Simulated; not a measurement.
The mendelevium ion Md+, 100 electrons, occupied as [Rn] 5f13 6d1 (not the ground configuration). Method: scalar-relativistic Kohn-Sham, PBE, spin-polarised, spherical densities, finite nucleus; open shells are filled with parallel spins first (spin-orbit coupling, left out, can overturn this in heavy ions); Fermi nuclear charge, rms radius 5.89 fm (estimated from 0.836 A^(1/3) + 0.57 fm); computed with a radial shooting solver on a logarithmic mesh with Libxc functionals.

Local quantities along the radius. ELF = 1/(1 + alpha^2) is the electron localisation function; alpha = (tau - tau_W)/tau_unif compares the Pauli kinetic energy density with that of the uniform gas (summed over spins). tau is taken from the large components.

```
   r/bohr * ELF (the largest magnitude, 1, reaches the edge; | marks zero)
0.0009372 |                                                      *
   0.0011 |                                                      *
 0.001291 |                                                      *
 0.001515 |                                                      *
 0.001777 |                                                      *
 0.002086 |                                                      *
 0.002448 |                                                      *
 0.002872 |                                                      *
 0.003344 |                                                      *
 0.003924 |                                                      *
 0.004605 |                                                     *
 0.005404 |                                                     *
 0.006342 |                                                    *
 0.007442 |                                                  *
 0.008734 |                                             *
  0.01025 |                                     *
  0.01193 |                            *
    0.014 |                    *
  0.01643 |                 *
  0.01928 |                   *
  0.02263 |                          *
  0.02655 |                                  *
  0.03116 |                                       *
  0.03657 |                                        *
  0.04257 |                                     *
  0.04996 |                             *
  0.05863 |                    *
   0.0688 |                   *
  0.08074 |                         *
  0.09474 |                                  *
   0.1112 |                                      *
   0.1305 |                                 *
   0.1519 |                      *
   0.1782 |                 *
   0.2092 |                         *
   0.2455 |                                   *
   0.2881 |                                      *
    0.338 |                                *
   0.3967 |                   *
   0.4655 |                *
    0.542 |                           *
    0.636 |                                  *
   0.7463 |                                *
   0.8758 |                           *
    1.028 |                        *
    1.206 |                         *
    1.415 |                           *
    1.661 |                           *
    1.934 |                      *
    2.269 |              *
    2.663 |      *
    3.125 |  *
    3.667 | *
    4.303 |*
     5.05 |*
    5.926 |*
    6.899 *
    8.096 *
    9.501 *
    11.15 *
```

On this mesh the ELF has minima near r = 0.016, 0.069, 0.18, 0.47, 1.0 bohr, which separate the shells, and maxima near 0.037 (0.75), 0.11 (0.70), 0.29 (0.71), 0.64 (0.64), 1.4 (0.51).

The calculation behind this needed 0.39 s of wall time on one thread (processor not recorded).
